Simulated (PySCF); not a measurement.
All values below come from PBE-D3(BJ)/def2-TZVP // PBE-D3(BJ)/def2-SVP in PySCF. Isolated molecules, 0 K electronic values unless said otherwise. 

Reference species: [Y(CH3)3] (neutral, multiplicity 1).

```
Item                                                           Result
------------------------------------------------------------  -------
coordination number                                                 3
mean distance from the central atom to its bonded neighbours  2.334 Å
```

Changed species: [Y(CH3)(Br)2] (2 of 3 CH3 replaced by Br; the reference has 0 of 3 CH3 replaced by Br).

Task: Predict the effect on the coordination number and mean distance from the central atom to its bonded neighbours.

Result: the coordination number stays essentially unchanged; the mean distance from the central atom to its bonded neighbours goes up by 0.175 Å, to 2.509 Å.
